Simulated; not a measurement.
Cf+, configuration [Rn] 5f10 7s1. All-electron calculation, Dirac Kohn-Sham, PBE, spin-unpolarised, spherical densities, point nucleus; open shells are shared between the two j in proportion to 2j + 1. Program: a radial shooting solver on a logarithmic mesh with Libxc functionals. Some entries of the table are withheld. Estimate them.

orbital,occ.,eigenvalue (Ry),<r> (bohr)
1s1/2,2,-9956.148,0.01237
2s1/2,2,-1905.653,0.05106
2p1/2,2,(1),0.04099
2p3/2,4,(2),0.05209
3s1/2,2,-490.8325,0.1334
3p1/2,2,-461.2756,0.1249
3p3/2,4,-370.4757,0.1448
3d3/2,4,-325.2635,0.1244
3d5/2,6,-307.5814,0.1301
4s1/2,2,-129.8467,0.2884
4p1/2,2,-116.3211,0.2858
4p3/2,4,-91.90148,0.3240
4d3/2,4,-70.87955,(3)
4d5/2,6,-66.50476,(4)
4f5/2,6,-38.81067,0.3132
4f7/2,8,-37.61179,0.3185
5s1/2,2,-29.90715,0.5895
5p1/2,2,-24.42266,0.6089
5p3/2,4,-18.22107,0.6897
5d3/2,4,(5),0.7582
5d5/2,6,(6),0.7861
6s1/2,2,-4.60273,1.305
6p1/2,2,(7),1.460
6p3/2,4,(8),1.736
5f5/2,4.28571,-0.84145,1.173
5f7/2,5.71429,-0.72253,1.222
7s1/2,1,(9),3.582
6d3/2,0,-0.50231,2.923
6d5/2,0,-0.45874,3.131
7p1/2,0,-0.43603,4.486
7p3/2,0,-0.35951,5.193

Answer. 
(1) 2p1/2 eigenvalue (Ry): -1840.209
(2) 2p3/2 eigenvalue (Ry): -1452.625
(3) 4d3/2 <r> (bohr): 0.3182
(4) 4d5/2 <r> (bohr): 0.3293
(5) 5d3/2 eigenvalue (Ry): -10.28166
(6) 5d5/2 eigenvalue (Ry): -9.36185
(7) 6p1/2 eigenvalue (Ry): -2.99820
(8) 6p3/2 eigenvalue (Ry): -2.04752
(9) 7s1/2 eigenvalue (Ry): -0.68840

Time and hardware: the calculation behind this took 0.26 s (wall time) on one thread (processor not recorded).
